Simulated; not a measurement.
Reaction (substitution at a C–Ge bond): `[GeH3]/[CH]=C\Br` + H–F → `F/C=C/Br` + GeH₄

Program: an electronic-structure code. Geometries: PBE0-D4/def2-TZVP. ΔE: electronic, gas phase. CCSD(T)/CBS adds triple-zeta CCSD(T) − MP2 to the extrapolated MP2 energy (def2 sets, frozen cores). This one scheme is used for every species. Double bonds are as drawn, so ΔE can hold a change between cis and trans. DFT in def2-TZVPP. B3LYP here is the variant with VWN-RPA as its local correlation; programs differ in this. For Br, Ge outer-core shells are correlated without core-valence functions, which leaves a few kJ/mol of doubt a bond. Scalar relativity is left out up to krypton.

| level | ΔE (kJ/mol) | difference from CCSD(T)/CBS |
| --- | --- | --- |
| PBE-D4 | 63.5 | -22.4 |
| r2SCAN-D4 | 63.4 | -22.5 |
| PBE0-D4 | 68.0 | -17.9 |
| B3LYP-D4 | 63.8 | -22.1 |
| ωB97X-V | 61.4 | -24.5 |
| ωB97M-V | 66.0 | -19.9 |
| B2PLYP | 67.1 | -18.8 |
| PBE | 56.9 | -29.0 |
| r2SCAN | 61.8 | -24.1 |
| PBE0 | 62.1 | -23.8 |
| B3LYP | 52.9 | -33.0 |
| HF/def2-TZVPP | 51.1 | -34.8 |
| MP2/def2-TZVPP | 94.3 | 8.4 |
| SCS-MP2/def2-TZVPP | 82.6 | -3.3 |
| CCSD/def2-TZVPP | 76.5 | -9.4 |
| CCSD(T)/def2-TZVPP | 79.5 | -6.4 |
| HF/def2-QZVPP | 50.0 | -35.9 |
| MP2/def2-QZVPP | 97.6 | 11.7 |
| SCS-MP2/def2-QZVPP | 85.8 | -0.1 |
| HF/CBS(def2) | 49.9 | -36.0 |
| MP2/CBS(def2) | 100.7 | 14.8 |
| CCSD/CBS(def2) | 82.9 | -3.0 |
| CCSD(T)/CBS | 85.9 | 0 |

Largest T1 diagnostic among the species: 0.012.

From PBE to PBE0 (25 % exact exchange), in def2-TZVPP and without D4, ΔE moves by +5.2 kJ/mol. In def2-TZVPP, CCSD(T) changes the Hartree–Fock value by +28.4 kJ/mol (the triples alone add +3.0 kJ/mol) and MP2 changes it by +43.2 kJ/mol. The D4 term adds +10.9 kJ/mol with B3LYP and +5.9 kJ/mol with PBE0; it sums over pairs of atoms, weighted by their polarisabilities, and B3LYP, whose exchange is more repulsive, gets the larger term.

CCSD(T)/CBS has its own doubt, a few kJ/mol and more with outer-core shells, so smaller differences from it don't rank the levels.

Wall-clock times of runs on species here (2 to 9 atoms): PBE-D4/def2-TZVPP single point (4 runs), 0.2 to 2.5 s each on 2 to 4 threads; B97M-V/def2-TZVPP single point (3 runs), 0.45 to 11 s each on 2 threads; r2SCAN-D4/def2-TZVPP single point (4 runs), 0.5 to 5.5 s each on 2 to 4 threads; PBE0-D4/def2-TZVP relaxation (4 runs), 0.76 to 26 s each on 2 to 4 threads; CCSD(T)/def2-QZVPP single point (2 runs), 0.75 to 33 s each on 2 threads; CCSD(T)/def2-TZVPP single point (4 runs), 0.25 s to 3.1 min each on 2 to 4 threads. They ran on Arm Neoverse V1 or Arm Neoverse V2 (where recorded). Some hosts were shared, so the times are rough. The program was a development build.
